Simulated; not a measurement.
Reaction (formal exchange of groups at the Si–B bond): `S[SiH2]BCl` + `CCO` → `OCC[SiH2]S` + `BCl`

Gas-phase electronic energies from the program, PBE0-D4/def2-TZVP geometries. CBS: MP2 limit from def2 TZ/QZ plus the TZ coupled-cluster correction, frozen cores. This one scheme is used for every species. One conformer a species, not always the lowest.

```json
{"level": "SCS-MP2/def2-QZVPP", "ΔE (kcal/mol)": "-5.8"}
{"level": "CCSD/CBS(def2)", "ΔE (kcal/mol)": "-4.6"}
```

(1) What does CCSD(T)/CBS give? (Estimate.)

Largest T1 diagnostic among the species: 0.013.

Results:

(1) The program gave: -4.6 kcal/mol. The listed levels differ from it by -1.2, 0.0 kcal/mol.

From PBE to PBE0 (25 % exact exchange), in def2-TZVPP and without D4, ΔE moves by −1.4 kcal/mol. The D4 term adds −1.2 kcal/mol with B3LYP and −0.7 kcal/mol with PBE0; it sums over pairs of atoms, weighted by their polarisabilities, and B3LYP, whose exchange is more repulsive, gets the larger term.

B3LYP here is the variant with VWN-RPA as its local correlation; programs differ in this.

CCSD(T)/CBS has its own doubt, a few kJ/mol and more with outer-core shells, so smaller differences from it don't rank the levels.

Wall-clock times of runs on species here (4 to 13 atoms): PBE0-D4/def2-TZVPP single point (4 runs), 0.55 to 3.2 s each on 2 to 4 threads; PBE0-D4/def2-TZVP vibrational analysis (3 runs), 3.1 to 93 s each on 2 threads. They ran on AMD EPYC 9R14 or Arm Neoverse V2 (where recorded). Some hosts were shared, so the times are rough. The program was a development build.
